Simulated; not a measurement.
The numbers below are computed, except where a source is named.
Pm+, 60 electrons, occupied as [Xe] 4f4 6s2 (not the ground configuration).

Code: a radial shooting solver on a logarithmic mesh with Libxc functionals. Model: scalar-relativistic Kohn-Sham, PBE, spin-polarised, spherical densities, finite nucleus; open shells are filled with parallel spins first (spin-orbit coupling, left out, can overturn this in heavy ions); Fermi nuclear charge, rms radius 4.9123 fm.

Energy parts (eV):
| part | energy |
|---|---|
| total | -272651.90 |
| kinetic | 290783.29 |
| electron-nucleus | -662089.17 |
| Hartree | 104862.45 |
| exchange-correlation | -6208.47 |

Orbitals (lengths in bohr, moments of r in powers of bohr):
| orbital | occ. | eigenvalue (eV) | <1/r> |
|---|---|---|---|
| 1s up | 1 | -45032.07 | 67.42 |
| 1s down | 1 | -45032.07 | 67.42 |
| 2s up | 1 | -7334.279 | 15.59 |
| 2s down | 1 | -7334.263 | 15.59 |
| 2p up | 3 | -6551.614 | 14.67 |
| 2p down | 3 | -6551.604 | 14.67 |
| 3s up | 1 | -1612.276 | 5.693 |
| 3s down | 1 | -1610.997 | 5.696 |
| 3p up | 3 | -1366.476 | 5.373 |
| 3p down | 3 | -1365.204 | 5.376 |
| 3d up | 5 | -1029.310 | 5.099 |
| 3d down | 5 | -1028.330 | 5.102 |
| 4s up | 1 | -334.0507 | 2.390 |
| 4s down | 1 | -330.7508 | 2.390 |
| 4p up | 3 | -253.2523 | 2.202 |
| 4p down | 3 | -249.9489 | 2.202 |
| 4d up | 5 | -139.0502 | 1.933 |
| 4d down | 5 | -135.7532 | 1.932 |
| 4f up | 4 | -17.0846 | 1.391 |
| 4f down | 0 | -14.1589 | 1.365 |
| 5s up | 1 | -54.4061 | 0.9437 |
| 5s down | 1 | -52.5610 | 0.9310 |
| 5p up | 3 | -34.1717 | 0.8062 |
| 5p down | 3 | -32.7976 | 0.7919 |
| 6s up | 1 | -9.9116 | 0.3439 |
| 6s down | 1 | -9.7085 | 0.3387 |

The highest occupied level is 6s down at -9.708 eV. The configuration is held as typed, so some empty levels lie below it. Spin moment in Bohr magnetons: 4. The spin density at the nucleus is 1.893 e/bohr^3 (1s 0.011, 2s -0.346, 3s -7.274, 4s 0.141, 5s 8.195, 6s 1.165). The electron density at the nucleus is 5.151e+05 e/bohr^3 (large components only). Summed over all electrons, <r^2> = 67.99 bohr^2, which gives a Langevin (diamagnetic) susceptibility term of -53.8 x 10^-6 cm^3/mol. The density falls to 0.001 e/bohr^3 at r = 4.95 bohr.

The run behind this took 0.25 s (wall time) on one thread (processor not recorded).
